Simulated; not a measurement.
Starting geometry of a relaxation: PbCl4, start shape: square planar.

```xyz
5

Pb     0.0000     0.0000     0.0000
Cl     2.4590     0.0000     0.0000
Cl     0.0000     2.4590     0.0000
Cl    -2.4590     0.0000     0.0000
Cl     0.0000    -2.4590     0.0000
```
Charge 0, spin multiplicity 1.

Task: What does the optimisation end at, by B3LYP (VWN5)-D3(BJ)/def2-TZVP with def2 ECPs, restricted as run?

Result: After 3 energy evaluations the energy has fallen by 0.02 kcal/mol and the intended bonds are there, in a shape that is square planar. The end point (D4h): first-order saddle, 76i cm⁻¹. The lowest imaginary mode moves mainly Cl2, Cl3, Cl4, Cl5. The symmetry of the start probably held the run here.
Displaced along the imaginary mode, the structure relaxes by a further 28.5 kcal/mol and now the bonds are those of the previous point, in a shape that is tetrahedral (now against before: Cl–Pb 2.41 against 2.45 Å; sorted bond angles differing by up to 70°). The end point (Td): minimum.

Final geometry:
Distances (Å): Pb1–Cl2 2.407, Pb1–Cl3 2.407, Pb1–Cl4 2.407, Pb1–Cl5 2.407; angles (°): Cl2–Pb1–Cl3 109.5, Cl2–Pb1–Cl4 109.5, Cl2–Pb1–Cl5 109.5, Cl3–Pb1–Cl4 109.5, Cl3–Pb1–Cl5 109.5, Cl4–Pb1–Cl5 109.5.

Spin–orbit coupling is left out, which matters for heavy atoms. Bonds are judged by distance (1.2 times the sum of covalent radii, 1.32 for bridging hydrogen, 1.5 where pieces are held stiffly; atoms across a flat four-ring of two O, N, S or halogen bridges, and doubly bridged s-block atoms, are not joined).
